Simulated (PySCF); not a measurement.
# Unknown compound

An unknown has the formula C₅H₅NO₂Si. Its calculated NMR data are:

¹H NMR (400 MHz, computed): δ 7.38 (m, 1H), 5.72 (m, 1H), 5.10 (s, 3H).

¹³C{¹H} NMR (computed): δ 165.5 (C), 136.3 (CH), 121.8 (C), 116.7 (C), 94.1 (CH).

PySCF 2.14.0 with density-fitted response routines calculation with GIAO PBE0/pcSseg-1 shieldings and GFN2-xTB geometry; averaged over atoms made equivalent by symmetry, fast rotation or ring inversion, a single conformation, isolated molecule, non-relativistic Hamiltonian.

δ = σ(ref) − σ, references computed at the same level: TMS for ¹H (σref 31.72) and ¹³C (σref 186.93).

Task: Choose the structure that fits.
A. N#Cc1ccc(O[SiH3])o1
B. c1cnc2c(c1)O[SiH2]O2
C. N#C[Si@@H](C=O)/C=C\C=O
D. C#C/C=C(\C#N)O[SiH2]O
E. N#C[SiH2]C1=CCOC1=O
F. C#Cc1ncc(O[SiH3])o1

Result: A. 

- The formula gives 5 degrees of unsaturation (1 ring in the answer).
- 5 carbon signals for 5 carbons: no two carbons are equivalent.
- Carbon types of the structure: 3 × C, 2 × CH, leaving 3 H on heteroatoms.
- δC 165.5: aromatic carbon bearing oxygen; σ withdrawal by the attached heteroatom moves it downfield of the ring CH carbons.
- δC 136.3, 94.1: aromatic CH.
- δC 121.8: substituted aromatic carbon next to the ring oxygen.
- δC 116.7: nitrile carbon; this is the usual window of a C≡N carbon, which has no attached hydrogen.
- δH 7.38, 5.72: hydrogen on an aromatic CH.

The others: N#C[Si@@H](C=O)/C=C\C=O would give 5 signals for carbon-bound and other non-exchanging H, not 3; C#C/C=C(\C#N)O[SiH2]O has carbons computed at 141.3, 119.0, 115.9, 101.9, 81.2; N#C[SiH2]C1=CCOC1=O has carbons computed at 179.5, 174.2, 134.4, 123.3, 77.6, with a different DEPT pattern; c1cnc2c(c1)O[SiH2]O2 would give 4 signals for carbon-bound and other non-exchanging H, not 3; C#Cc1ncc(O[SiH3])o1 has carbons computed at 162.8, 140.1, 111.4, 87.1, 77.6.

Shifts are as computed. Against solution values, carbons near 30 ppm lie about +3 ppm off and those near 130 ppm about +5 ppm. Of 1211 compounds with measured shifts, 218 miss one by over three times the rms of a fit or turn the order of signals round; such compounds aren't used in these exercises. No couplings were computed; multiplicities are counted from neighbouring protons, with m where these are inequivalent, close in shift, in a saturated or five-membered ring or joined by F or P, and br s for small geminal =CH2 splittings.

Cost: 6 timed runs behind this (PBE0/pcSseg-1 NMR shielding; inputs of 14 atoms) took 20 to 99 s of wall time each (median 25 s), on one thread of various Arm Neoverse and Intel Xeon processors. The hosts were shared with other jobs, which can slow a run.
